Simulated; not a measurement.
Reactions of `C=C=[N][SbH2]`.

Computed with an electronic-structure code on PBE0-D4/def2-TZVP structures; ΔE is electronic, products minus reactants. CBS: MP2 limit from def2 TZ/QZ plus the TZ coupled-cluster correction, frozen cores. This one scheme is used for every species. def2 core potentials past Kr. For I, Sb outer-core shells are correlated without core-valence functions, which leaves a few kJ/mol of doubt a bond. One conformer a species, not always the lowest.

Q: Order these by ΔE at CCSD(T)/CBS, lowest first. (An estimate is asked.)
A. `C=C=[N][SbH2]` + `CN(C)C` → `C[N](C)[SbH2]` + `C=C=NC`
B. `C=C=[N][SbH2]` + `C[SiH2]S[SiH2]Cl` → `C[SiH2][S][SbH2]` + `C=C=N[SiH2]Cl`
C. `C=C=[N][SbH2]` + `CB(O)O` → `O[B](O)[SbH2]` + `C=C=NC`
D. `C=C=[N][SbH2]` + HI → `[SbH2][I]` + `C=C=N`
E. `C=C=[N][SbH2]` + NH₃ → `[NH2][SbH2]` + `C=C=N`
F. `C=C=[N][SbH2]` + `N[SiH3]` → `[SiH3][NH][SbH2]` + `C=C=N`
G. `C=C=[N][SbH2]` + `BI` → `[SbH2][I]` + `BN=C=C`

A: G (-1.39 eV), D (-0.90 eV), B (-0.53 eV), F (+0.15 eV), E (+0.33 eV), A (+0.42 eV), C (+0.80 eV).

Largest T1 diagnostic: 0.017, for `BN=C=C`.

Wall times of runs on species here: PBE0-D4/def2-TZVP vibrational analysis (15 runs), 3.6 s to 3.3 min each. They ran on 2 to 4 threads of various AMD EPYC, Arm Neoverse and Intel Xeon processors (where recorded). Some shared hosts; development build.
